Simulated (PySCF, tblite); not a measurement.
Isomers of C4H10FNSi. Method: GFN2-xTB as coded in tblite; computed harmonic values from a numerical Hessian at the method's own geometry, unscaled. This tight-binding method is rough: wavenumbers can miss measured ones by several per cent, in bad cases by 10 to 20. Modes of hydrogen on silicon can be 10 to 20 % off. One conformer each.

Electronic energies: PBE0/pcSseg-1 single points on the GFN2-xTB geometries (PySCF, gas phase).

```
              SMILES  electronic energy, lowest = 0 (kcal/mol)
   CN([SiH3])C/C=C\F                                      31.3
    N[Si@H](CF)C1CC1                                      12.7
C[C@@]1(F)CCN[SiH2]1                                       0.0
```

How do GFN2-xTB zero-point energies change the relative energies?

```tsv
SMILES	ZPE (kcal/mol)	of it from modes above 1550 cm⁻¹	electronic (kcal/mol)	with ZPE, lowest = 0 (kcal/mol)	lowest mode (cm⁻¹)	rings
C[C@@]1(F)CCN[SiH2]1	84.3	41.3	0.0	0.0	90	1
N[Si@H](CF)C1CC1	84.2	43.5	12.7	12.5	30	1
CN([SiH3])C/C=C\F	80.9	41.9	31.3	27.8	31	0
```

The zero-point energies span 3.4 kcal/mol, from `CN([SiH3])C/C=C\F` to `C[C@@]1(F)CCN[SiH2]1`. The order is unchanged.

And how do the electronic energies of GFN2-xTB itself compare?

`C[C@@]1(F)CCN[SiH2]1` 0.0; `N[Si@H](CF)C1CC1` 32.0; `CN([SiH3])C/C=C\F` 20.9 kcal/mol, lowest = 0. Against the energies above, taken from the same isomer `C[C@@]1(F)CCN[SiH2]1`, the largest difference is 19.3 kcal/mol.

What do entropy and thermal enthalpy add at 298.15 K and 1 bar (rigid rotor, harmonic oscillator, one conformer each)?

```csv
SMILES,point group,symmetry number,S (cal/(mol K)),H − H(0) (kcal/mol),ZPE + H − H(0) − TS (kcal/mol)
C[C@@]1(F)CCN[SiH2]1,C1,1,87.4,5.84,64.1
N[Si@H](CF)C1CC1,C1,1,97.5,6.65,61.8
CN([SiH3])C/C=C\F,C1,1,98.7,6.74,58.2
```

Wall time of the runs with 17 atoms in the input, where recorded: PBE0/pcSseg-1 NMR shielding in PySCF (3 runs), 43 to 58 s each. They ran on one thread of Arm Neoverse N1 (where recorded). Each time covers all that its run computed. Some hosts were shared, so the times are rough.
